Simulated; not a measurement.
The dysprosium ion Dy+, configuration [Kr] 4d10 4f10.25 5s2 5p5.75 6s1 (fractional occupations, a model configuration). Method: Dirac Kohn-Sham, PBE, spin-unpolarised, spherical densities, finite nucleus; open shells fill j = l - 1/2 first; Fermi nuclear charge, rms radius 5.2218 fm; computed with a radial shooting solver on a logarithmic mesh with Libxc functionals.

X-ray form factor f0, the Fourier transform of the density (f0(0) = 65):

sin(theta)/lambda (1/angstrom)  f0 (electrons)
0.05                                    64.042
0.1                                     61.609
0.15                                    58.451
0.2                                     55.019
0.25                                    51.539
0.3                                     48.168
0.4                                     42.118
0.5                                     37.108
0.6                                     32.938
0.8                                     26.389
1                                       21.756
1.25                                    18.046
1.5                                     15.680
2                                       12.133

Run time: the run behind this needed 0.2 s of wall time on one thread (processor not recorded).
